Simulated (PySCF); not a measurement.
Job for PySCF: R-BP86/6-31G* on BClH2 (SMILES BCl), a point of a bond scan (R = 3.484 Å).

```python
from pyscf import gto, scf, dft, mp
from pyscf.data.elements import chemcore

mol = gto.M(
    atom='''
    B    -0.01674942   -0.39900588   -1.11834023
    H    -1.06560248   -0.49000130   -1.66306445
    H     1.01635248   -0.68323555   -1.62530308
    Cl    0.03239614    0.77174308    2.16305419
    ''',
    basis='6-31g*',
    cart=True,
    charge=0, spin=0, verbose=3, max_memory=1800)
mf = dft.RKS(mol, xc='b88,p86')
mf.conv_tol = 1e-8
mf.max_cycle = 100
mf.kernel()
if not mf.converged:
    mf = mf.newton().run(mf.mo_coeff, mf.mo_occ)
```

Program output:

```
converged SCF energy = -486.114100847761
```

The run converged.

Cost: about 4 core-seconds (a rough figure).
